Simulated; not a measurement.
`C[NH][AlH][SiH3]` + H₂O → `C[NH][AlH][OH]` + SiH₄ at 298.15 K and 1 bar (formal hydrolysis of the Al–Si bond).

Isolated molecules relaxed with PBE0-D4/def2-TZVP; ΔE leaves out vibrations. CCSD(T)/CBS is the MP2 limit (def2-TZVPP, def2-QZVPP) plus CCSD(T) − MP2 in def2-TZVPP, frozen cores. This one scheme is used for every species. Each species was taken in one conformer, which may not be the lowest.

```csv
species,CCSD(T)/CBS energy (Eh),H − E (kJ/mol),S (J/(mol·K))
`C[NH][AlH][SiH3]`,-628.67306,248.4,364.4
H₂O,-76.37941,66.4,188.7
`C[NH][AlH][OH]`,-413.63722,216.2,326.9
SiH₄,-291.46306,92.1,204.8
```

H − E and S are ideal-gas, rigid-rotor, harmonic terms from PBE0-D4/def2-TZVP, for one conformer and one mirror image of each species. 1 Eh = 2625.50 kJ/mol, R = 8.31446 J/(mol·K).

Task: By hand: ΔE, ΔH, ΔS and ΔG.

Result: ΔE = (-413.63722) + (-291.46306) − (-628.67306) − (-76.37941) = -0.04781 Eh = -125.5 kJ/mol. Δ(H − E) = 216.2 + 92.1 − 248.4 − 66.4 = -6.5, so ΔH = -132.0 kJ/mol. ΔS = 326.9 + 204.8 − 364.4 − 188.7 = -21.4 J/(mol·K). ΔG = -132.0 − 298.15 × (-21.4)/1000 = -125.6 kJ/mol.

Task: By hand: the equilibrium constant, and the temperature at which ΔG would vanish if ΔH and ΔS stayed fixed.

Result: log₁₀ K = −ΔG/(RT ln 10) = 22.0. ΔG = 0 at ΔH/ΔS = 6168 K, far beyond where these terms or the molecules hold.

ΔH outweighs TΔS. A doubt of 5 kJ/mol in ΔE shifts log₁₀ K by 0.9 here. Other conformers and mirror images would add mixing entropy, several J/(mol·K) or more a flexible species. Modes under 60 cm⁻¹, often nearly free rotors, make the harmonic entropy too high. These are equilibria of isolated gas molecules and say nothing of rates. Largest T1 diagnostic: 0.013 (customary marks: 0.02 for closed shells, 0.045 for open ones).

Wall-clock times of runs on species here (3 to 12 atoms): PBE0-D4/def2-TZVPP single point (4 runs), 0.2 to 3.6 s each; PBE0-D4/def2-TZVP relaxation (4 runs), 0.8 to 68 s each; MP2/def2-QZVPP single point (2 runs), 15 to 22 s each; PBE0-D4/def2-TZVP vibrational analysis (4 runs), 0.8 s to 2.3 min each. They ran on 2 to 4 threads of Arm Neoverse V2 or Intel Xeon Platinum 8375C (where recorded). Some hosts were shared, and the program was a development build.
